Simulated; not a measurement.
Initial-state core-level shifts of the berkelium ion Bk3+ when its valence configuration changes from [Rn] 5f8. Method: Dirac Kohn-Sham, PBE, spin-unpolarised, spherical densities, point nucleus; open shells fill j = l - 1/2 first; computed with a radial shooting solver on a logarithmic mesh with Libxc functionals. Shifts are changes of the shell-averaged eigenvalues in eV (positive: less bound).

| valence | 2s | 2p | 4s | 5s |
|---|---|---|---|---|
| 5f7 6d1 | -5.395 | -5.373 | -5.768 | -5.648 |
| 5f7 7s1 | -7.641 | -7.619 | -7.951 | -7.815 |
| 5f6 7s2 | -15.912 | -15.864 | -16.549 | -16.187 |
| 5f6 6d0.5 7s1.5 | -14.683 | -14.635 | -15.359 | -15.014 |
| 5f5 6d3 | -17.403 | -17.324 | -18.571 | -17.967 |
| 5f5.5 7s2 7p0.5 | -20.853 | -20.790 | -21.640 | -21.107 |
| 5f6 7s1 7p1 | -16.822 | -16.773 | -17.466 | -17.099 |
| 5f6 6d2 | -11.112 | -11.064 | -11.890 | -11.584 |
| 5f6 7p2 | -17.721 | -17.670 | -18.372 | -18.000 |

Cost: 10 timed runs behind this took 0.16 to 0.18 s of wall time each (median 0.17 s), on one thread (processor not recorded).
